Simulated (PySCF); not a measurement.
B₂H₆, neutral, multiplicity 1. Atoms are numbered in the order given.

```xyz
8

B      0.0000     0.0000     0.8735
B      0.0000     0.0000    -0.8735
H      0.9821     0.0000     0.0000
H      0.0000     1.0401     1.4532
H      0.0000    -1.0401     1.4532
H     -0.9821     0.0000     0.0000
H      0.0000     1.0401    -1.4532
H      0.0000    -1.0401    -1.4532
```

The structure is a stationary point at PBE0-D3(BJ)/def2-TZVP. The isomer is the one that the SMILES or the coordinates give; other isomers of the formula were not compared.

Level of theory: PBE/def2-TZVPD in PySCF.

Mulliken values depend strongly on the basis, most of all with diffuse functions as here. ESP charges are fitted to the potential on shells at 1.4 to 2.0 van der Waals radii. Atomic charges (e):

```csv
atom,meta-Löwdin,Mulliken,IAO,ESP fit
B1,-0.25,-0.27,-0.25,?
B2,-0.25,-0.27,-0.25,?
H3,0.18,0.23,0.17,?
H4,0.04,0.02,0.04,?
H5,0.04,0.02,0.04,?
H6,0.18,0.23,0.17,?
H7,0.04,0.02,0.04,?
H8,0.04,0.02,0.04,?
```

Problem. Complete the blanks. (An estimate is asked for; the answer gives what the named calculation found.)

Solution. 
- B1, ESP fit: -0.25
- B2, ESP fit: -0.25
- H3, ESP fit: 0.25
- H4, ESP fit: 0.00
- H5, ESP fit: 0.00
- H6, ESP fit: 0.25
- H7, ESP fit: 0.00
- H8, ESP fit: 0.00
